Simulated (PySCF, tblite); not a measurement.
Isomers of [C7H9F3P]+ (charge +1). Method: GFN2-xTB as coded in tblite; computed harmonic values from a numerical Hessian at the method's own geometry, unscaled. The method is semi-empirical: single wavenumbers can be off by several per cent or more. Modes of hydrogen on phosphorus can be 10 to 20 % off. One conformer each.

Electronic energies: PBE0/pcSseg-1 single points on the GFN2-xTB geometries (PySCF, gas phase).

```tsv
SMILES	electronic energy, lowest = 0 (kcal/mol)
CC1=C[PH2+]C(C)=C1C(F)(F)F	10.4
C=C[P@@H+](/C=C/C)C(F)=C(F)F	53.6
C[P@@+]1(C(F)=C(F)F)C=CCC1	16.7
CC1=CC(C(F)(F)F)=C[P@@H+]1C	0.0
```

**Question.** How do GFN2-xTB zero-point energies change the relative energies?

**Answer.** 
| SMILES | ZPE (kcal/mol) | of it from modes above 1550 cm⁻¹ | electronic (kcal/mol) | with ZPE, lowest = 0 (kcal/mol) | lowest mode (cm⁻¹) | rings |
| --- | --- | --- | --- | --- | --- | --- |
| CC1=CC(C(F)(F)F)=C[P@@H+]1C | 87.8 | 42.6 | 0.0 | 0.0 | 18 | 1 |
| CC1=C[PH2+]C(C)=C1C(F)(F)F | 87.6 | 39.6 | 10.4 | 10.3 | 40 | 1 |
| C[P@@+]1(C(F)=C(F)F)C=CCC1 | 89.4 | 43.5 | 16.7 | 18.4 | 42 | 1 |
| C=C[P@@H+](/C=C/C)C(F)=C(F)F | 86.8 | 45.4 | 53.6 | 52.6 | 26 | 0 |

The zero-point energies span 2.6 kcal/mol, from `C=C[P@@H+](/C=C/C)C(F)=C(F)F` to `C[P@@+]1(C(F)=C(F)F)C=CCC1`. The order is unchanged.

**Question.** And how do the electronic energies of GFN2-xTB itself compare?

**Answer.** `CC1=CC(C(F)(F)F)=C[P@@H+]1C` 0.0; `CC1=C[PH2+]C(C)=C1C(F)(F)F` 0.8; `C[P@@+]1(C(F)=C(F)F)C=CCC1` 8.3; `C=C[P@@H+](/C=C/C)C(F)=C(F)F` 44.2 kcal/mol, lowest = 0. Against the energies above, taken from the same isomer `CC1=CC(C(F)(F)F)=C[P@@H+]1C`, the largest difference is 9.6 kcal/mol.

**Question.** What do entropy and thermal enthalpy add at 298.15 K and 1 bar (rigid rotor, harmonic oscillator, one conformer each)?

**Answer.** 
```
                      SMILES  point group  symmetry number  S (cal/(mol K))  H − H(0) (kcal/mol)  ZPE + H − H(0) − TS (kcal/mol)
  CC1=C[PH2+]C(C)=C1C(F)(F)F           Cs                1            107.0                 8.12                            63.8
  C[P@@+]1(C(F)=C(F)F)C=CCC1           C1                1            109.8                 8.33                            65.0
C=C[P@@H+](/C=C/C)C(F)=C(F)F           C1                1            120.2                 9.27                            60.2
```

Not tabulated: `CC1=CC(C(F)(F)F)=C[P@@H+]1C` (lowest mode only 18 cm⁻¹).

Wall-clock times with 20 atoms in the input, where recorded: PBE0/pcSseg-1 NMR shielding in PySCF (4 runs), 60 s to 2.7 min each. They ran on one thread of Arm Neoverse N1 or Arm Neoverse V2 (where recorded). Some hosts were shared, so the times are rough.
